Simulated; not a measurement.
Isolated molecules relaxed with PBE0-D4/def2-TZVP; ΔE leaves out vibrations. CCSD(T)/CBS is the MP2 limit (def2-TZVPP, def2-QZVPP) plus CCSD(T) − MP2 in def2-TZVPP, frozen cores. For Ge outer-core shells are correlated without core-valence functions, which leaves a few kJ/mol of doubt a bond. Scalar relativity is left out up to krypton. Each species was taken in one conformer, which may not be the lowest.

`[OH][GeH2][CH2][SiH](O)F` + `O[SiH2]SS` → `[OH][GeH2][S]S` + `O[SiH2]C[SiH](O)F`  (redistribution)

| species | CCSD(T)/CBS(def2) energy (Eh) |
| --- | --- |
| `[OH][GeH2][CH2][SiH](O)F` | -2657.76749 |
| `O[SiH2]SS` | -1162.28116 |
| `[OH][GeH2][S]S` | -2949.28349 |
| `O[SiH2]C[SiH](O)F` | -870.76170 |

(1) Work out ΔE.

Largest T1 diagnostic among the species: 0.012.

Answers

(1) ΔE = (-2949.28349) + (-870.76170) − (-2657.76749) − (-1162.28116) = 0.00346 Eh = +9.1 kJ/mol.

In def2-TZVPP, CCSD(T) changes the Hartree–Fock value by +6.3 kJ/mol (the triples alone add +0.5 kJ/mol) and MP2 changes it by +7.8 kJ/mol.

Wall-clock times of runs on species here: PBE0-D4/def2-TZVP vibrational analysis (2 runs), 78 s to 2.2 min each. They ran on 4 threads (processor not recorded). Development build of the program.
